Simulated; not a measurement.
Lu, 71 electrons, occupied as [Xe] 4f14 5d1 6s2.

Method: Dirac Kohn-Sham, LDA (Slater exchange, Perdew-Wang correlation), spin-unpolarised, spherical densities, finite nucleus; open shells fill j = l - 1/2 first; Fermi nuclear charge, rms radius 5.37 fm; computed with a radial shooting solver on a logarithmic mesh with Libxc functionals.

Energy parts (eV):
total: -396479.81
kinetic: 441691.64
electron-nucleus: -986075.87
Hartree: 155882.43
exchange-correlation: -7978.01

Orbitals (lengths in bohr, moments of r in powers of bohr; r(max) is where P^2 peaks):
| orbital | occ. | eigenvalue (eV) | r(max) | small-component weight |
|---|---|---|---|---|
| 1s1/2 | 2 | -63088.58 | 0.01214 | 7.10e-02 |
| 2s1/2 | 2 | -10734.21 | 0.06955 | 1.60e-02 |
| 2p1/2 | 2 | -10250.92 | 0.05193 | 1.61e-02 |
| 2p3/2 | 4 | -9134.692 | 0.05846 | 1.46e-02 |
| 3s1/2 | 2 | -2431.840 | 0.1962 | 5.20e-03 |
| 3p1/2 | 2 | -2217.095 | 0.1839 | 5.15e-03 |
| 3p3/2 | 4 | -1979.088 | 0.1975 | 4.74e-03 |
| 3d3/2 | 4 | -1612.473 | 0.1551 | 4.63e-03 |
| 3d5/2 | 6 | -1560.459 | 0.1589 | 4.52e-03 |
| 4s1/2 | 2 | -483.2943 | 0.4467 | 1.70e-03 |
| 4p1/2 | 2 | -395.7992 | 0.4474 | 1.61e-03 |
| 4p3/2 | 4 | -341.4201 | 0.4763 | 1.45e-03 |
| 4d3/2 | 4 | -197.1102 | 0.4757 | 1.26e-03 |
| 4d5/2 | 6 | -187.1808 | 0.4850 | 1.22e-03 |
| 5s1/2 | 2 | -60.8853 | 1.043 | 3.48e-04 |
| 5p1/2 | 2 | -36.6206 | 1.133 | 2.74e-04 |
| 5p3/2 | 4 | -29.6851 | 1.224 | 2.33e-04 |
| 4f5/2 | 6 | -10.4836 | 0.4650 | 7.77e-04 |
| 4f7/2 | 8 | -8.9579 | 0.4704 | 7.55e-04 |
| 6s1/2 | 2 | -4.7519 | 3.031 | 3.53e-05 |
| 5d3/2 | 1 | -2.0418 | 1.816 | 6.70e-05 |
| 5d5/2 | 0 | -1.7210 | 1.896 | 5.98e-05 |
| 6p1/2 | 0 | -1.6203 | 4.036 | 1.76e-05 |
| 6p3/2 | 0 | -1.2785 | 4.425 | 1.48e-05 |
| 7s1/2 | 0 | -0.1080 | 9.876 | 3.25e-06 |

The highest occupied level is 5d3/2 at -2.042 eV. The electron density at the nucleus is 1.107e+06 e/bohr^3. Summed over all electrons, <r^2> = 72.97 bohr^2, which gives a Langevin (diamagnetic) susceptibility term of -57.8 x 10^-6 cm^3/mol. The density falls to 0.001 e/bohr^3 at r = 5.04 bohr. For comparison, the ionisation energy in NIST's Atomic Spectra Database is 5.426 eV (measured). In exact Kohn-Sham theory the highest level is minus the ionisation energy, but local and semilocal functionals leave it too shallow, through self-interaction and a potential that decays too fast; potentials with the right tail come closer.

Beside tabulated values, note that spin-unpolarised runs miss the spin-polarisation part of the exchange energy of open shells.

Run time: the calculation behind this needed 0.23 s of wall time on one thread (processor not recorded).
